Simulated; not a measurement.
Relaxation of H5O2Si2 (charge -1) (drawn as O[SiH](O)[SiH2-]). Method: PBE0/def2-TZVPD, restricted as run.

Input:
```yaml
crystal:
  periodic: [false, false, false]
  atoms:
    - { symbol: O, position_ang: [-1.0075, -1.5219, -0.4521] }
    - { symbol: Si, position_ang: [1.6577, -0.0447, 0.6495] }
    - { symbol: O, position_ang: [-0.7263, 1.1734, -1.1679] }
    - { symbol: Si, position_ang: [-0.5035, 0.0269, 0.0893] }
    - { symbol: H, position_ang: [-0.954, -2.0976, 0.3519] }
    - { symbol: H, position_ang: [2.0871, 1.2859, 1.1046] }
    - { symbol: H, position_ang: [2.4511, -0.4416, -0.5231] }
    - { symbol: H, position_ang: [-1.7055, 1.1967, -1.3138] }
    - { symbol: H, position_ang: [-1.2991, 0.4228, 1.2615] }
basis:
  gaussian: { orbitals: def2-TZVPD }
hamiltonian:
  xc: pbe0
total_charge: -1
magnetization:
  spin_polarized: false
relax:
  f_tol: 0.004
  max_steps: 150
  escape_saddle: false
```

Output:

```
[...]
these checks for a lower state are left out or cut short: starts, cluster_reference, orbital_swaps, neighbouring_geometries, increment
integrals: 0.14 GiB planned
1215 factors; their error is unknown
mean field: 1.25 GiB planned
mean field -19925.02614583 eV, -732.2312051915 hartree, gradient 1.3e-5 eV, S^2 0.000000; 0 other end points of the search recorded, 0 dependent functions left out
the calculation of the forces begins
reference -19925.02619157 eV, -732.2312068723 hartree; 25, 25 occupied and 186, 186 virtual orbitals, 1215 factors
relax step  14: F+E_penalty+E_count = -19925.02614583 eV  Δ(F+E_penalty+E_count) = -1.324e-4 eV  max|allowed force component| = 4.063e-2 eV/Å  Δτ_max = 0.0193 Å  (32 SCF iters, accepted)
these checks for a lower state are left out or cut short: starts, cluster_reference, orbital_swaps, neighbouring_geometries, increment
integrals: 0.14 GiB planned
1215 factors; their error is unknown
mean field: 1.25 GiB planned
mean field -19925.02620028 eV, -732.2312071924 hartree, gradient 1.3e-5 eV, S^2 0.000000; 0 other end points of the search recorded, 0 dependent functions left out
the calculation of the forces begins
reference -19925.02624601 eV, -732.2312088729 hartree; 25, 25 occupied and 186, 186 virtual orbitals, 1215 factors
relax step  15: F+E_penalty+E_count = -19925.02620028 eV  Δ(F+E_penalty+E_count) = -5.445e-5 eV  max|allowed force component| = 4.344e-2 eV/Å  Δτ_max = 0.0138 Å  (32 SCF iters, accepted)
these checks for a lower state are left out or cut short: starts, cluster_reference, orbital_swaps, neighbouring_geometries, increment
integrals: 0.14 GiB planned
1215 factors; their error is unknown
mean field: 1.25 GiB planned
mean field -19925.02629103 eV, -732.2312105276 hartree, gradient 1.3e-5 eV, S^2 0.000000; 0 other end points of the search recorded, 0 dependent functions left out
the calculation of the forces begins
reference -19925.02633676 eV, -732.2312122079 hartree; 25, 25 occupied and 186, 186 virtual orbitals, 1215 factors
relax step  16: F+E_penalty+E_count = -19925.02629103 eV  Δ(F+E_penalty+E_count) = -9.076e-5 eV  max|allowed force component| = 5.158e-2 eV/Å  Δτ_max = 0.0146 Å  (33 SCF iters, accepted)
these checks for a lower state are left out or cut short: starts, cluster_reference, orbital_swaps, neighbouring_geometries, increment
integrals: 0.14 GiB planned
1215 factors; their error is unknown
mean field: 1.25 GiB planned
mean field evaluation 128: about -19925.0263 eV, gradient 7.0e-5 eV
mean field -19925.02634531 eV, -732.2312125223 hartree, gradient 1.3e-5 eV, S^2 0.000000; 0 other end points of the search recorded, 0 dependent functions left out
the calculation of the forces begins
reference -19925.02639104 eV, -732.2312142027 hartree; 25, 25 occupied and 186, 186 virtual orbitals, 1215 factors
relax step  17: F+E_penalty+E_count = -19925.02634531 eV  Δ(F+E_penalty+E_count) = -5.428e-5 eV  max|allowed force component| = 3.606e-2 eV/Å  Δτ_max = 0.0066 Å  (33 SCF iters, accepted)
these checks for a lower state are left out or cut short: starts, cluster_reference, orbital_swaps, neighbouring_geometries, increment
integrals: 0.14 GiB planned
1215 factors; their error is unknown
mean field: 1.25 GiB planned
mean field -19925.02642509 eV, -732.2312154542 hartree, gradient 1.3e-5 eV, S^2 0.000000; 0 other end points of the search recorded, 0 dependent functions left out
the calculation of the forces begins
reference -19925.02647083 eV, -732.2312171350 hartree; 25, 25 occupied and 186, 186 virtual orbitals, 1215 factors
relax step  18: F+E_penalty+E_count = -19925.02642509 eV  Δ(F+E_penalty+E_count) = -7.978e-5 eV  max|allowed force component| = 2.191e-2 eV/Å  Δτ_max = 0.0177 Å  (32 SCF iters, accepted)
these checks for a lower state are left out or cut short: starts, cluster_reference, orbital_swaps, neighbouring_geometries, increment
integrals: 0.14 GiB planned
1215 factors; their error is unknown
mean field: 1.25 GiB planned
mean field -19925.02645186 eV, -732.2312164377 hartree, gradient 1.3e-5 eV, S^2 0.000000; 0 other end points of the search recorded, 0 dependent functions left out
the calculation of the forces begins
reference -19925.02649760 eV, -732.2312181187 hartree; 25, 25 occupied and 186, 186 virtual orbitals, 1215 factors
relax step  19: F+E_penalty+E_count = -19925.02645186 eV  Δ(F+E_penalty+E_count) = -2.676e-5 eV  max|allowed force component| = 1.871e-2 eV/Å  Δτ_max = 0.0106 Å  (32 SCF iters, accepted)
these checks for a lower state are left out or cut short: starts, cluster_reference, orbital_swaps, neighbouring_geometries, increment
integrals: 0.14 GiB planned
1215 factors; their error is unknown
mean field: 1.25 GiB planned
mean field -19925.02646420 eV, -732.2312168914 hartree, gradient 1.3e-5 eV, S^2 0.000000; 0 other end points of the search recorded, 0 dependent functions left out
the calculation of the forces begins
reference -19925.02650996 eV, -732.2312185729 hartree; 25, 25 occupied and 186, 186 virtual orbitals, 1215 factors
relax step  20: F+E_penalty+E_count = -19925.02646420 eV  Δ(F+E_penalty+E_count) = -1.235e-5 eV  max|allowed force component| = 1.435e-2 eV/Å  Δτ_max = 0.0099 Å  (32 SCF iters, accepted)
these checks for a lower state are left out or cut short: starts, cluster_reference, orbital_swaps, neighbouring_geometries, increment
integrals: 0.14 GiB planned
1215 factors; their error is unknown
mean field: 1.25 GiB planned
mean field -19925.02642760 eV, -732.2312155462 hartree, gradient 1.3e-5 eV, S^2 0.000000; 0 other end points of the search recorded, 0 dependent functions left out
the calculation of the forces begins
reference -19925.02647334 eV, -732.2312172271 hartree; 25, 25 occupied and 186, 186 virtual orbitals, 1215 factors
relax step  21: F+E_penalty+E_count = -19925.02642760 eV  Δ(F+E_penalty+E_count) = +3.661e-5 eV  max|allowed force component| = 2.189e-2 eV/Å  Δτ_max = 0.0122 Å  (33 SCF iters, rejected (line search))
these checks for a lower state are left out or cut short: starts, cluster_reference, orbital_swaps, neighbouring_geometries, increment
integrals: 0.14 GiB planned
1215 factors; their error is unknown
mean field: 1.25 GiB planned
mean field evaluation 160: about -19925.0070 eV, gradient 3.9e-1 eV
mean field -19925.02646960 eV, -732.2312170898 hartree, gradient 1.3e-5 eV, S^2 0.000000; 0 other end points of the search recorded, 0 dependent functions left out
the calculation of the forces begins
reference -19925.02651535 eV, -732.2312187711 hartree; 25, 25 occupied and 186, 186 virtual orbitals, 1215 factors
relax step  22: F+E_penalty+E_count = -19925.02646960 eV  Δ(F+E_penalty+E_count) = -5.397e-6 eV  max|allowed force component| = 4.370e-3 eV/Å  Δτ_max = 0.0046 Å  (34 SCF iters, accepted)
these checks for a lower state are left out or cut short: starts, cluster_reference, orbital_swaps, neighbouring_geometries, increment
integrals: 0.14 GiB planned
1215 factors; their error is unknown
mean field: 1.25 GiB planned
mean field -19925.02647158 eV, -732.2312171627 hartree, gradient 8.8e-5 eV, S^2 0.000000; 0 other end points of the search recorded, 0 dependent functions left out
the calculation of the forces begins
reference -19925.02651734 eV, -732.2312188440 hartree; 25, 25 occupied and 186, 186 virtual orbitals, 1215 factors
relax step  23: F+E_penalty+E_count = -19925.02647158 eV  Δ(F+E_penalty+E_count) = -1.985e-6 eV  max|allowed force component| = 2.675e-3 eV/Å  Δτ_max = 0.0013 Å  (23 SCF iters, accepted)
integrals: 0.14 GiB planned
1215 factors; their error is unknown
mean field: 1.25 GiB planned
mean field -19925.02647158 eV, -732.2312171627 hartree, gradient 8.8e-5 eV, S^2 0.000000; 1 other end points of the search recorded, 0 dependent functions left out
the calculation of the forces begins
reference -19925.02651734 eV, -732.2312188440 hartree; 25, 25 occupied and 186, 186 virtual orbitals, 1215 factors
Total energy: -19925.02651734 eV, -732.2312188440 hartree
Atom 0 at    -1.268313    -1.339394    -0.152865 Å, force    -0.000546    -0.000339    -0.000880 eV/Å
Atom 1 at     1.777681    -0.339597     0.745839 Å, force    -0.000811    -0.000782    -0.001371 eV/Å
Atom 2 at    -0.795806     1.036727    -1.202344 Å, force     0.001477    -0.000788     0.000889 eV/Å
Atom 3 at    -0.434264     0.106258     0.156907 Å, force     0.000420     0.000948     0.002675 eV/Å
Atom 4 at    -0.700794    -2.082314     0.064590 Å, force     0.000355     0.000240     0.000343 eV/Å
Atom 5 at     2.037168     1.074203     1.271399 Å, force    -0.000085    -0.000118    -0.001004 eV/Å
Atom 6 at     2.347803    -0.112436    -0.656281 Å, force     0.001194     0.000604     0.000723 eV/Å
Atom 7 at    -1.704762     0.916794    -1.487849 Å, force    -0.001479     0.000207    -0.001090 eV/Å
Atom 8 at    -1.258713     0.739659     1.260504 Å, force    -0.000525     0.000029    -0.000287 eV/Å
Dipole moment:    -0.924084    -0.043611    -0.393841 e Å
```

Vibrations at the relaxed geometry, end of the output:

```
Atom 0 at    -1.268313    -1.339394    -0.152865 Å, force    -0.000591    -0.000393    -0.000904 eV/Å
Atom 1 at     1.777681    -0.339597     0.745839 Å, force    -0.000859    -0.000761    -0.001306 eV/Å
Atom 2 at    -0.795806     1.036727    -1.202344 Å, force     0.001408    -0.000791     0.000942 eV/Å
Atom 3 at    -0.434264     0.106258     0.156907 Å, force     0.000589     0.001003     0.002638 eV/Å
Atom 4 at    -0.700794    -2.082314     0.064590 Å, force     0.000343     0.000222     0.000340 eV/Å
Atom 5 at     2.037168     1.074203     1.271399 Å, force    -0.000089    -0.000127    -0.001051 eV/Å
Atom 6 at     2.347803    -0.112436    -0.656281 Å, force     0.001214     0.000595     0.000734 eV/Å
Atom 7 at    -1.704762     0.916794    -1.487849 Å, force    -0.001490     0.000224    -0.001102 eV/Å
Atom 8 at    -1.258713     0.739659     1.260504 Å, force    -0.000524     0.000028    -0.000292 eV/Å
Dipole moment:    -0.924085    -0.043609    -0.393840 e Å
Vibrations: 78.83 102.33 155.51 190.11 267.49 344.11 399.08 513.08 586.51 765.75 784.65 795.78 841.56 881.89 924.78 971.89 1983.57 1986.44 2035.75 3873.71 3888.47 cm⁻¹, zero-point energy 1.386844 eV
```

Outcome: the intended bonds are there; minimum. Another start of this set ends 1.24 eV lower at this level ([O-][SiH2]O[SiH3]; Cs). Bonds are judged by distance (1.2 times the sum of covalent radii, 1.32 for bridging hydrogen, 1.5 where pieces are held stiffly; atoms across a flat four-ring of two O, N, S or halogen bridges, and doubly bridged s-block atoms, are not joined).
